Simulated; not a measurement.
Correlation energies from several functionals, in hartree. Species: Hs+ [Rn] 5f14 6d5 7s2; As [Ar] 3d10 4s2 4p3. Method: non-relativistic Kohn-Sham, r2SCAN, spin-polarised, spherical densities, point nucleus; meta-GGA in the generalised Kohn-Sham scheme; computed with a radial shooting solver on a logarithmic mesh with Libxc functionals. Every spin shell is full or empty, so the densities are truly spherical. Functionals are evaluated on that one density, not self-consistently.

functional      Hs+       As
PW92        -11.619  -2.9280
PZ          -11.629  -2.9223
Wigner      -5.7263  -1.6711
Chachiyo    -11.500  -2.8829
PBE         -7.0242  -1.5601
PBEsol      -7.8104  -1.7862
PW91        -7.5097  -1.6936
AM05        -11.021  -2.7032
OP (B88)    -5.8499  -1.4968
TPSS        -7.0178  -1.5628

Timing: of two timed runs behind this, the shorter took 0.26 s of wall time and the longer 0.51 s, on one thread (processor not recorded).
